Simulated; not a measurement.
Reactions of CH5NO2Sn, SMILES `[NH2][SnH]([OH])[CH]=O`.

Computed with an electronic-structure code on PBE0-D4/def2-TZVP structures; ΔE is electronic, products minus reactants. CCSD(T)/CBS adds triple-zeta CCSD(T) − MP2 to the extrapolated MP2 energy (def2 sets, frozen cores). This one scheme is used for every species, atoms too. Functionals use def2-TZVPP. No spin–orbit coupling; open shells (•) take unrestricted orbitals. Spin–orbit coupling would lower the free atoms: a little for C, O; strongly for Sn. def2 core potentials past Kr. For Ge, I, Sn outer-core shells are correlated without core-valence functions, so the limit isn't a true one: a few kJ/mol of doubt a bond, and 10 to 20 or more in all where bonds break to atoms. Scalar relativity is left out up to krypton. Each species was taken in one conformer, which may not be the lowest.

```json
{"reaction": "`[NH2][SnH]([OH])[CH]=O` + `N=CCl` → `N=C(Cl)C=O` + `[NH2][SnH2][OH]`", "CCSD(T)/CBS(def2) (kJ/mol)": "-18"}
{"reaction": "`[NH2][SnH]([OH])[CH]=O` + `[Cl][Ge]([Cl])([Cl])[I]` → `O=[CH][SnH]([OH])[I]` + `[NH2][Ge]([Cl])([Cl])[Cl]`", "CCSD(T)/CBS(def2) (kJ/mol)": "-62"}
{"reaction": "`[NH2][SnH]([OH])[CH]=O` + H₂O → `[NH2][SnH2][OH]` + `O=CO`", "CCSD(T)/CBS(def2) (kJ/mol)": "-46"}
{"reaction": "`[NH2][SnH]([OH])[CH]=O` + H₂ → `O=[CH][SnH2][OH]` + NH₃", "CCSD(T)/CBS(def2) (kJ/mol)": "?"}
{"reaction": "`[NH2][SnH]([OH])[CH]=O` → `C=O` + `[NH2][Sn][OH]`", "CCSD(T)/CBS(def2) (kJ/mol)": "-62"}
{"reaction": "`[NH2][SnH]([OH])[CH]=O` + `OC[SiH2]O` → `O=CC(O)[SiH2]O` + `[NH2][SnH2][OH]`", "CCSD(T)/CBS(def2) (kJ/mol)": "-38"}
{"reaction": "`[NH2][SnH]([OH])[CH]=O` → C• + 5 H• + N• + 2 O• + Sn•", "CCSD(T)/CBS(def2) (kJ/mol)": "?"}
{"reaction": "`[NH2][SnH]([OH])[CH]=O` + `CCl` → `[NH2][SnH]([OH])[Cl]` + `CC=O`", "CCSD(T)/CBS(def2) (kJ/mol)": "?"}
{"reaction": "`[NH2][SnH]([OH])[CH]=O` + CH₄ → `[CH3][SnH]([NH2])[OH]` + `C=O`", "CCSD(T)/CBS(def2) (kJ/mol)": "-10"}
{"reaction": "`[NH2][SnH]([OH])[CH]=O` + `F[SiH3]` → `[NH2][SnH]([OH])[SiH2]F` + `C=O`", "CCSD(T)/CBS(def2) (kJ/mol)": "-36"}
```

(1) Fill in the missing values. (Estimate.)

Largest T1 diagnostic: 0.017, for `[NH2][Sn][OH]`.

Answers

(1) Computed: `[NH2][SnH]([OH])[CH]=O` + H₂ → `O=[CH][SnH2][OH]` + NH₃: -10.6 kJ/mol; `[NH2][SnH]([OH])[CH]=O` → C• + 5 H• + N• + 2 O• + Sn•: +3463.1 kJ/mol; `[NH2][SnH]([OH])[CH]=O` + `CCl` → `[NH2][SnH]([OH])[Cl]` + `CC=O`: -187.1 kJ/mol.

Wall-clock times of runs on species here (2 to 12 atoms): PBE0-D4/def2-TZVPP single point (23 runs), 0.05 to 5.5 s each on 2 to 4 threads; CCSD(T)/def2-TZVPP single point (23 runs), 0.1 s to 4.5 min each on 2 to 4 threads, plus one NVIDIA H100 GPU for one of the runs; PBE0-D4/def2-TZVP relaxation (23 runs), 0.15 s to 2.6 min each on 2 to 4 threads, plus one NVIDIA H100 GPU for one of the runs; PBE0-D4/def2-TZVP vibrational analysis (20 runs), 0.15 s to 2.7 min each on 2 to 4 threads. They ran on various AMD EPYC and Arm Neoverse processors (where recorded). Some hosts and some GPUs were shared with other jobs. The program was a development build.
